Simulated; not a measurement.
Q: The mean radii <r> (bohr) of the occupied orbitals of an atom or ion are listed with their occupations. Method: Dirac Kohn-Sham, LDA (Slater exchange, Perdew-Wang correlation), spin-unpolarised, spherical densities, point nucleus; computed with a radial shooting solver on a logarithmic mesh with Libxc functionals.

| orbital | occ. | <r> |
|---|---|---|
| 1s1/2 | 2 | 0.01101 |
| 2s1/2 | 2 | 0.04532 |
| 2p1/2 | 2 | 0.03590 |
| 2p3/2 | 4 | 0.04811 |
| 3s1/2 | 2 | 0.1191 |
| 3p1/2 | 2 | 0.1110 |
| 3p3/2 | 4 | 0.1327 |
| 3d3/2 | 4 | 0.1135 |
| 3d5/2 | 6 | 0.1196 |
| 4s1/2 | 2 | 0.2553 |
| 4p1/2 | 2 | 0.2518 |
| 4p3/2 | 4 | 0.2917 |
| 4d3/2 | 4 | 0.2834 |
| 4d5/2 | 6 | 0.2943 |
| 4f5/2 | 6 | 0.2733 |
| 4f7/2 | 8 | 0.2783 |
| 5s1/2 | 2 | 0.4951 |
| 5p1/2 | 2 | 0.5033 |
| 5p3/2 | 4 | 0.5675 |
| 5d3/2 | 2.4 | 0.5869 |
| 5d5/2 | 3.6 | 0.6035 |

Name the element and its charge. Open shells, if any, are shared by 2j + 1.

A: Z = 105, dubnium, charge +31: Db31+ in [Xe] 4f14 5d6. The 1s radius gives Z: for a bare nucleus <r> = (2 gamma + 1)/(2Z) with gamma = sqrt(1 - (Z/c)^2), 0.01088 bohr for Z = 105, and screening makes it slightly larger (0.01101 here). The occupations add up to 74, and the charge is Z minus that.

Time and hardware: the run behind this took 0.19 s (wall time) on one thread (processor not recorded).
